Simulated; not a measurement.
Reactions of C2H7AlS, SMILES `[CH3][AlH][CH2]S`.

Gas-phase electronic energies from the program, PBE0-D4/def2-TZVP geometries. CBS: MP2 limit from def2 TZ/QZ plus the TZ coupled-cluster correction, frozen cores. This one scheme is used for every species. DFT in def2-TZVPP. No spin–orbit coupling; open shells (•) take unrestricted orbitals. For Ge outer-core shells are correlated without core-valence functions, which leaves a few kJ/mol of doubt a bond. Scalar relativity is left out up to krypton. One conformer a species, not always the lowest. Close contacts that the SMILES don't draw, and that count in the energies: S···Al 2.50 Å in `[CH3][AlH][CH2]S`.

```json
{"reaction": "`[CH3][AlH][CH2]S` + `B[SiH2][SiH3]` → `[CH3][AlH][SiH3]` + `B[SiH2]CS`", "HF/CBS(def2) (kcal/mol)": "3.1", "ωB97M-V (kcal/mol)": "9.2", "B2PLYP (kcal/mol)": "8.2", "CCSD(T)/CBS(def2) (kcal/mol)": "8.3"}
{"reaction": "`[CH3][AlH][CH2]S` → `[CH2]` (triplet) + `[CH3][AlH][SH]`", "HF/CBS(def2) (kcal/mol)": "35.9", "ωB97M-V (kcal/mol)": "77.1", "B2PLYP (kcal/mol)": "72.8", "CCSD(T)/CBS(def2) (kcal/mol)": "75.7"}
{"reaction": "`[CH3][AlH][CH2]S` + `CBN` → `CB[NH][AlH][CH3]` + CH₃SH", "HF/CBS(def2) (kcal/mol)": "-20.4", "ωB97M-V (kcal/mol)": "-14.0", "B2PLYP (kcal/mol)": "-15.6", "CCSD(T)/CBS(def2) (kcal/mol)": "-14.9"}
{"reaction": "`[CH3][AlH][CH2]S` + `C#CO` → `C#CO[CH2][AlH][CH3]` + H₂S", "HF/CBS(def2) (kcal/mol)": "6.6", "ωB97M-V (kcal/mol)": "6.6", "B2PLYP (kcal/mol)": "7.4", "CCSD(T)/CBS(def2) (kcal/mol)": "7.3"}
{"reaction": "`[CH3][AlH][CH2]S` + `N=CBO` → `OB/C=N/CS` + `[CH3][AlH2]`", "HF/CBS(def2) (kcal/mol)": "12.5", "ωB97M-V (kcal/mol)": "19.6", "B2PLYP (kcal/mol)": "17.4", "CCSD(T)/CBS(def2) (kcal/mol)": "19.2"}
{"reaction": "`[CH3][AlH][CH2]S` + `CO[SiH2][GeH3]` → `CO[SiH2][AlH][CH3]` + `S[CH2][GeH3]`", "HF/CBS(def2) (kcal/mol)": "10.5", "ωB97M-V (kcal/mol)": "15.4", "B2PLYP (kcal/mol)": "13.8", "CCSD(T)/CBS(def2) (kcal/mol)": "13.4"}
{"reaction": "`[CH3][AlH][CH2]S` + H₂O → `[OH][AlH][CH2]S` + CH₄", "HF/CBS(def2) (kcal/mol)": "-37.1", "ωB97M-V (kcal/mol)": "-30.7", "B2PLYP (kcal/mol)": "-33.0", "CCSD(T)/CBS(def2) (kcal/mol)": "-30.5"}
{"reaction": "`[CH3][AlH][CH2]S` + `BO` → `B[O][AlH][CH2]S` + CH₄", "HF/CBS(def2) (kcal/mol)": "-38.0", "ωB97M-V (kcal/mol)": "-29.5", "B2PLYP (kcal/mol)": "-31.9", "CCSD(T)/CBS(def2) (kcal/mol)": "-30.3"}
{"reaction": "`[CH3][AlH][CH2]S` + `[SiH3]Cl` → `[CH3][AlH][SiH2]Cl` + CH₃SH", "HF/CBS(def2) (kcal/mol)": "1.0", "ωB97M-V (kcal/mol)": "5.6", "B2PLYP (kcal/mol)": "3.9", "CCSD(T)/CBS(def2) (kcal/mol)": "4.1"}
{"reaction": "`[CH3][AlH][CH2]S` → `[CH2][AlH][CH3]`• + `[SH]`•", "HF/CBS(def2) (kcal/mol)": "40.0", "ωB97M-V (kcal/mol)": "79.0", "B2PLYP (kcal/mol)": "73.1", "CCSD(T)/CBS(def2) (kcal/mol)": "78.2"}
```

Largest T1 diagnostic: 0.014, for `N=CBO`.

Wall times of runs on species here (2 to 14 atoms): PBE0-D4/def2-TZVPP single point (27 runs), 0.2 to 9.6 s each; B97M-V/def2-TZVPP single point (23 runs), 0.55 to 20 s each; wB97M-V/def2-TZVPP single point (27 runs), 0.55 to 30 s each; PBE0-D4/def2-TZVP relaxation (27 runs), 0.6 s to 7.7 min each; CCSD(T)/def2-TZVPP single point (27 runs), 0.3 s to 17 min each; PBE0-D4/def2-TZVP vibrational analysis (23 runs), 0.8 s to 5.8 min each. They ran on 2 to 4 threads of various AMD EPYC, Arm Neoverse and Intel Xeon processors (where recorded). Some hosts were shared, and the program was a development build.
